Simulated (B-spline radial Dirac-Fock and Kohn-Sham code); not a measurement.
# No: scattering cross sections and density moments

System: the No atom in the configuration [Rn] 5f14 7s1 7p1 (not the ground configuration).

Method: configuration-average Dirac-Fock orbitals. Computed with an atomic code on a B-spline grid.

- Sum of ⟨r⟩: 60.35 bohr
- Sum of ⟨r²⟩: 110.5 bohr²
- Sum of ⟨1/r⟩: 957.55 per bohr
- Langevin diamagnetic susceptibility: -87.5 × 10⁻⁶ cm³/mol
- Lamb shielding (α²/3)Σ⟨1/r⟩: 17000 ppm

Coherent scattering is the Thomson cross section weighted by f₀², without anomalous dispersion; incoherent scattering is Klein-Nishina weighted by S. The Lamb formula is the non-relativistic shielding expression. Electron correlation is left out.

```
hν (keV)  coherent (b)  incoherent (b)  incoherent per electron (b)
       1          6643           1.618                       0.0159
       5          4477           10.19                       0.0999
  8.0478          3272           15.21                        0.149
      10          2743           17.95                        0.176
 17.4793          1595           25.96                        0.254
      20          1369           27.94                        0.274
      50         396.8           38.67                        0.379
     100         131.9           41.07                        0.403
```
